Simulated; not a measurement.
Someone proposes this structure and relaxes it. [GaH2]+, start shape: bent 150.

```xyz
3

Ga     0.0000     0.0000    -0.2740
H      1.5338     0.0000     0.1370
H     -1.5338     0.0000     0.1370
```
Charge +1, spin multiplicity 1.

Problem. Describe the outcome of relaxing it with frozen-core CCSD(T)/def2-TZVP, restricted.

Solution. After 4 energy evaluations the energy has fallen by 27.99 kJ/mol and the intended bonds are there, in a shape that is linear. The end point (D∞h): minimum.

Final geometry:
```xyz
3

Ga     0.0000     0.0000     0.0001
H      1.5277     0.0000    -0.0001
H     -1.5277     0.0000    -0.0001
```

Bonds are judged by distance (1.2 times the sum of covalent radii, 1.32 for bridging hydrogen, 1.5 where pieces are held stiffly; atoms across a flat four-ring of two O, N, S or halogen bridges, and doubly bridged s-block atoms, are not joined).
